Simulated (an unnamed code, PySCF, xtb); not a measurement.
Pulling on the Cd1–H2 bond in CdH2Se (SMILES [SeH][CdH]) (multiplicity 1 held, fragments rigid). Energies count from the point at 1.673 Å.
Geometry at that point (charge 0, multiplicity 1):
```tsv
atom	x (Å)	y (Å)	z (Å)
Cd	-0.5778	-0.4349	-0.7165
H	-1.5269	-1.1554	-1.8906
Se	0.8327	0.6655	1.0152
H	0.9514	-0.5964	1.7664
```

```json
[
 {"level": "GFN2-xTB", "energy at R = 5.353 Å (kcal/mol)": "83.23", "cost": "-"},
 {"level": "R-HF/3-21G", "energy at R = 5.353 Å (kcal/mol)": "135.00", "cost": "-"},
 {"level": "U-HF/LANL2DZ", "energy at R = 5.353 Å (kcal/mol)": "49.00", "cost": "-"},
 {"level": "R-HF/def2-TZVPP", "energy at R = 5.353 Å (kcal/mol)": "135.44", "cost": "-"},
 {"level": "R-PBE/def2-TZVPP", "energy at R = 5.353 Å (kcal/mol)": "92.72", "cost": "×1"},
 {"level": "U-PBE/def2-TZVPP", "energy at R = 5.353 Å (kcal/mol)": "68.47", "cost": "-"},
 {"level": "R-r2SCAN/def2-TZVPP", "energy at R = 5.353 Å (kcal/mol)": "101.69", "cost": "×3"},
 {"level": "R-B3LYP/LANL2DZ", "energy at R = 5.353 Å (kcal/mol)": "97.78", "cost": "-"},
 {"level": "R-B3LYP/def2-TZVPP", "energy at R = 5.353 Å (kcal/mol)": "101.47", "cost": "×0.9"},
 {"level": "U-B3LYP/def2-TZVPP", "energy at R = 5.353 Å (kcal/mol)": "69.67", "cost": "-"},
 {"level": "U-wB97X-V/def2-TZVPP", "energy at R = 5.353 Å (kcal/mol)": "73.79", "cost": "-"},
 {"level": "R-MP2/def2-TZVPP", "energy at R = 5.353 Å (kcal/mol)": "105.21", "cost": "-"},
 {"level": "U-MP2/def2-TZVPP", "energy at R = 5.353 Å (kcal/mol)": "67.68", "cost": "-"},
 {"level": "R-SCS-MP2/def2-TZVPP", "energy at R = 5.353 Å (kcal/mol)": "97.07", "cost": "-"},
 {"level": "U-SCS-MP2/def2-TZVPP", "energy at R = 5.353 Å (kcal/mol)": "69.92", "cost": "-"},
 {"level": "R-CCSD(T)/def2-TZVPP", "energy at R = 5.353 Å (kcal/mol)": "52.80", "cost": "×4"},
 {"level": "U-CCSD(T)/def2-TZVPP", "energy at R = 5.353 Å (kcal/mol)": "69.96", "cost": "-"},
 {"level": "SC-NEVPT2 on CASSCF(2,2)/def2-TZVPP", "energy at R = 5.353 Å (kcal/mol)": "67.69", "cost": "-"},
 {"level": "FIC-NEVPT4(SD) on CASSCF(2,2)/def2-TZVPP", "energy at R = 5.353 Å (kcal/mol)": "70.09", "cost": "-"},
 {"level": "FIC-MRCISD+Q on CASSCF(2,2)/def2-TZVPP", "energy at R = 5.353 Å (kcal/mol)": "70.86", "cost": "-"}
]
```

The rows run from 49.00 (U-HF/LANL2DZ) to 135.44 kcal/mol (R-HF/def2-TZVPP). The 3 U-functionals in def2-TZVPP without D3 or D4 span 5.32, from U-PBE to U-wB97X-V. The R-CCSD(T) value of 52.80 kcal/mol, far below the 67.69 to 70.86 of the levels built on CASSCF(2,2), is a failure of restricted coupled cluster, whose curve turns over as the bond breaks, and is not the bond's true energy.

Restricted levels (R-, RO-) in cc, def2 and unpolarised 6-31G sets keep to the state of the molecule at rest. U- levels take the lowest unrestricted solution at each point, which mixes spins at long bonds. Active spaces are followed from a long bond inwards. Levels need not reach the same state.

Correlated levels freeze the cores. Filled d and f shells under p-block atoms count as core. Rows in 3-21G, LANL2DZ carry no dispersion term and start afresh at each structure; the Pople sets are all-electron and without relativity. LANL2DZ brings its own core potentials from Na on.

Doubts at one or more of the structures used: a restricted determinant that unrestricted orbitals would lower (R-HF/3-21G, R-HF/def2-TZVPP, R-PBE/def2-TZVPP, R-r2SCAN/def2-TZVPP, R-B3LYP/def2-TZVPP, R-MP2/def2-TZVPP, R-SCS-MP2/def2-TZVPP, R-CCSD(T)/def2-TZVPP); a spin-contaminated determinant (U-HF/LANL2DZ, U-PBE/def2-TZVPP, U-B3LYP/def2-TZVPP, U-wB97X-V/def2-TZVPP, U-MP2/def2-TZVPP, U-SCS-MP2/def2-TZVPP, U-CCSD(T)/def2-TZVPP); other coupled-cluster roots lie near (R-CCSD(T)/def2-TZVPP); T1 above 0.05 (R-CCSD(T)/def2-TZVPP).

The values were computed with the unnamed code; PySCF for 3-21G rows, LANL2DZ rows; xtb for the GFN methods. Values without a source in brackets are computed. In def2 rows elements past Kr take small-core potentials, without spin–orbit coupling. The GFN methods have no spin term and hold the electronic entropy of 300 K.

Costs are rough ratios of core time to R-PBE/def2-TZVPP (about 6 s over the structures, on one shared machine); a dash marks a level with no comparable run of its own.
